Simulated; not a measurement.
Computed with an electronic-structure code on PBE0-D4/def2-TZVP structures; ΔE is electronic, products minus reactants. CCSD(T)/CBS adds triple-zeta CCSD(T) − MP2 to the extrapolated MP2 energy (def2 sets, frozen cores). This one scheme is used for every species. Functionals use def2-TZVPP. One conformer a species, not always the lowest.

Consider the ligand exchange at the Si–F bond: `CN[Si](F)(F)F` + NH₃ → `CN[Si](N)(F)F` + H–F.

`CN[Si](F)(F)F`:

Z-matrix (Å, degrees):
```
C
N 1 1.451
H 1 1.091 2 109.8
H 1 1.094 2 112.5 3 -119.9
H 1 1.093 2 111.0 3 118.2
Si 2 1.670 1 125.8 3 16.4
H 2 1.007 1 114.9 3 -174.2
F 6 1.575 2 108.9 1 -170.2
F 6 1.577 2 111.1 1 -49.0
F 6 1.580 2 115.4 1 69.8
```

NH₃:

Z-matrix (Å, degrees):
```
N
H 1 1.013
H 1 1.013 2 107.1
H 1 1.013 2 107.1 3 -114.5
```

`CN[Si](N)(F)F`:

Z-matrix (Å, degrees):
```
C
N 1 1.449
H 1 1.096 2 112.7
H 1 1.090 2 109.5 3 -119.9
H 1 1.094 2 111.0 3 121.6
Si 2 1.682 1 126.7 3 100.0
H 2 1.007 1 114.2 3 -63.7
F 6 1.593 2 105.7 1 30.4
N 6 1.685 2 110.1 1 157.1
F 6 1.593 2 116.6 1 -83.7
H 9 1.005 6 121.8 2 -54.2
H 9 1.006 6 121.1 2 151.5
```

H–F:

```xyz
2

F    -0.224    0.342   -0.210
H     0.224   -0.342    0.210
```

```
             level  ΔE (kcal/mol)
           PBE0-D4           17.0
           ωB97X-V           18.4
            r2SCAN           19.4
     HF/def2-TZVPP           21.6
CCSD(T)/def2-TZVPP           18.4
     HF/def2-QZVPP           22.1
SCS-MP2/def2-QZVPP           18.8
     MP2/CBS(def2)           17.4
```

**Question.** What does CCSD(T)/CBS give? (Best estimate.)

**Answer.** The program gave: +17.9 kcal/mol. The listed levels differ from it by -0.9, 0.5, 1.5, 3.7, 0.5, 4.2, 0.9, -0.5 kcal/mol.

Largest T1 diagnostic among the species: 0.011.

The D4 term adds −1.5 kcal/mol with B3LYP and −0.8 kcal/mol with PBE0; it sums over pairs of atoms, weighted by their polarisabilities, and B3LYP, whose exchange is more repulsive, gets the larger term. In def2-TZVPP, CCSD(T) changes the Hartree–Fock value by −3.3 kcal/mol (the triples alone add −0.4 kcal/mol) and MP2 changes it by −3.8 kcal/mol.

B3LYP here is the variant with VWN-RPA as its local correlation; programs differ in this.

CCSD(T)/CBS has its own doubt, a few kJ/mol and more with outer-core shells, so smaller differences from it don't rank the levels.

Wall-clock times of runs on species here (2 to 12 atoms): PBE0-D4/def2-TZVPP single point (4 runs), 0.15 to 4 s each on 2 to 4 threads; wB97X-V/def2-TZVPP single point (4 runs), 0.4 to 10 s each on 2 to 4 threads; CCSD(T)/def2-QZVPP single point (2 runs), 0.75 to 10 s each on 2 threads; PBE0-D4/def2-TZVP relaxation (4 runs), 0.76 to 55 s each on 2 to 4 threads; MP2/def2-QZVPP single point (2 runs), 25 to 39 s each on 4 threads; CCSD(T)/def2-TZVPP single point (4 runs), 0.25 s to 7.1 min each on 2 to 4 threads. They ran on AMD EPYC 7R13 or Arm Neoverse V1 (where recorded). Some hosts were shared, so the times are rough. The program was a development build.
